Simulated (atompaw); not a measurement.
**Ta (Z = 73) PAW (atompaw): all-electron and pseudo phase curves**

```
Element                 : Ta (Z = 73)
Generator               : atompaw 4.2.0.5
Type                    : PAW
Functional              : PBE
Relativity              : scalar-relativistic
Frozen core             : [Kr] 4d10 4f14
Valence charge          : 13
Reference configuration : 5s2 5p6 5d3 6s2 6p0
Partial waves           : 5s (bound): rc 1.20 bohr; 6s (bound): rc 2.10 bohr; 5p (bound): rc 1.75 bohr; 6p (bound, empty): rc 2.45 bohr; 5d (bound): rc 2.45 bohr; 5d channel at 1.25 Ry: rc 2.45 bohr
Local potential         : ultrasoft scheme with l = 3 at -0.5 Ry, radius 2.35 bohr
Core correction         : smooth core density matched at 1.65 bohr
Augmentation charge     : sinc compensation charge, radius 2.35 bohr; PAW radius 2.45 bohr; waves and projectors: custom rrkj gramschmidtortho
```

The phase is arctan(r·u′/u) with u = r·R(r), unwrapped; energies in Ry, scanned from -7 to 5 Ry. A pole is an energy at which the radial function vanishes at the test radius. The pseudo phase is shifted by a multiple of π to meet the all-electron one at the reference energy, and phase errors are pseudo minus all-electron; the curves can meet again beyond the range given. Levels narrower than the energy grid can be missing from the lists of poles.

For each channel, where are the poles, and over which energies does the pseudopotential scatter like the atom?

```csv
channel,radius (bohr),reference energy (Ry),"poles, all-electron","poles, pseudo",unbroken range about the reference energy with phases within 0.05 rad,phase error 1 Ry above the reference energy (rad)
s,2.46,-0.40,"-5.31, 3.27","-5.31, 3.10",below 4.9,-0.004
p,2.46,-0.10,-2.71,-2.71,below 1.2,+0.018
d,2.46,-0.26,0.68,0.68,below 3.7,-0.000
```

Phases in the p channel:

```
E (Ry)  all-electron  pseudo
 -7.00         1.402   1.404
 -6.76         1.399   1.401
 -6.52         1.394   1.397
 -6.28         1.390   1.392
 -6.04         1.385   1.387
 -5.80         1.379   1.382
 -5.56         1.373   1.376
 -5.32         1.367   1.369
 -5.08         1.359   1.361
 -4.84         1.349   1.352
 -4.60         1.338   1.341
 -4.36         1.324   1.327
 -4.12         1.306   1.309
 -3.88         1.280   1.283
 -3.64         1.237   1.240
 -3.40         1.145   1.149
 -3.16         0.767   0.775
 -2.92        -1.221  -1.221
 -2.68        -1.590  -1.589
 -2.44        -1.684  -1.683
 -2.20        -1.732  -1.731
 -1.96        -1.765  -1.764
 -1.72        -1.793  -1.791
 -1.48        -1.818  -1.817
 -1.24        -1.845  -1.843
 -1.00        -1.873  -1.872
 -0.76        -1.905  -1.904
 -0.52        -1.943  -1.942
 -0.28        -1.989  -1.989
 -0.04        -2.049  -2.049
  0.20        -2.128  -2.128
  0.44        -2.240  -2.237
  0.68        -2.403  -2.396
  0.92        -2.650  -2.630
  1.16        -3.007  -2.964
  1.40        -3.430  -3.363
  1.64        -3.796  -3.723
  1.88        -4.051  -3.984
  2.12        -4.219  -4.160
  2.36        -4.333  -4.280
  2.60        -4.415  -4.366
  2.84        -4.474  -4.429
  3.08        -4.521  -4.477
  3.32        -4.558  -4.515
  3.56        -4.588  -4.546
  3.80        -4.614  -4.571
  4.04        -4.636  -4.593
  4.28        -4.655  -4.611
  4.52        -4.672  -4.627
  4.76        -4.687  -4.641
  5.00        -4.702  -4.654
```

Run time: the atompaw run behind this needed 22 s of wall time on one thread (processor not recorded).
